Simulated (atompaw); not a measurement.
# How hard is this cerium (Ce) PAW (atompaw) potential?

```json
{
  "Element": "Ce (Z = 58)",
  "Generator": "atompaw 4.2.0.5",
  "Type": "PAW",
  "Functional": "PBEsol",
  "Relativity": "scalar-relativistic",
  "Frozen core": "[Kr] 4d10 4f1",
  "Valence charge": "11",
  "Reference configuration": "5s2 5p6 5d1 6s2 6p0",
  "Partial waves": "5s (bound): rc 1.90 bohr; 6s (bound): rc 3.00 bohr; 5p (bound): rc 3.00 bohr; 6p (bound, empty): rc 2.60 bohr; 5d (bound): rc 3.00 bohr; 5d channel at 0.65 Ry: rc 3.00 bohr",
  "Local potential": "bessel scheme, radius 2.55 bohr",
  "Core correction": "smooth core density matched at 3.00 bohr",
  "Augmentation charge": "besselshape compensation charge, radius 2.30 bohr; PAW radius 3.00 bohr; waves and projectors: custom rrkj gramschmidtortho"
}
```

The pseudo-atom Hamiltonian at the reference potential is diagonalised in spherical Bessel functions j_l(qr) that vanish at 20 bohr, with q² up to the cutoff. All-electron valence levels (Ry): 5s -2.9850, 6s -0.2771, 5p -1.7070, 6p -0.0981, 5d -0.2259.

How do the lowest levels (Ry) of each channel move with the cutoff, and are there ghosts?

```json
{"cutoff (Ry)": "8", "s #1": "-2.9712", "s #2": "-0.2676", "s #3": "0.0055", "p #1": "-1.7052", "p #2": "-0.0866", "d #1": "-0.2210", "f #1": "0.0925", "f #2": "0.1987", "Σ f·Δε (mRy)": "62.2"}
{"cutoff (Ry)": "10", "s #1": "-2.9798", "s #2": "-0.2756", "s #3": "0.0043", "p #1": "-1.7068", "p #2": "-0.0896", "d #1": "-0.2251", "f #1": "0.0925", "f #2": "0.1987", "Σ f·Δε (mRy)": "15.7"}
{"cutoff (Ry)": "12", "s #1": "-2.9833", "s #2": "-0.2768", "s #3": "0.0041", "p #1": "-1.7068", "p #2": "-0.0927", "d #1": "-0.2257", "f #1": "0.0925", "f #2": "0.1987", "Σ f·Δε (mRy)": "5.3"}
{"cutoff (Ry)": "18", "s #1": "-2.9848", "s #2": "-0.2771", "s #3": "0.0040", "p #1": "-1.7070", "p #2": "-0.0978", "d #1": "-0.2258", "f #1": "0.0925", "f #2": "0.1987", "Σ f·Δε (mRy)": "0.7"}
{"cutoff (Ry)": "21", "s #1": "-2.9849", "s #2": "-0.2771", "s #3": "0.0040", "p #1": "-1.7070", "p #2": "-0.0980", "d #1": "-0.2259", "f #1": "0.0925", "f #2": "0.1987", "Σ f·Δε (mRy)": "0.5"}
{"cutoff (Ry)": "25", "s #1": "-2.9849", "s #2": "-0.2771", "s #3": "0.0040", "p #1": "-1.7070", "p #2": "-0.0980", "d #1": "-0.2259", "f #1": "0.0925", "f #2": "0.1987", "Σ f·Δε (mRy)": "0.4"}
{"cutoff (Ry)": "400", "s #1": "-2.9850", "s #2": "-0.2771", "s #3": "0.0040", "p #1": "-1.7070", "p #2": "-0.0980", "d #1": "-0.2259", "f #1": "0.0925", "f #2": "0.1987", "Σ f·Δε (mRy)": "0.0"}
```

Result: no extra level below or beside the all-electron valence levels (s, p, d, f tested); 10 mRy is reached at 12 Ry and 1 mRy at 18 Ry.

Run time: the atompaw run behind this took 24 s of wall time on one thread (processor not recorded).
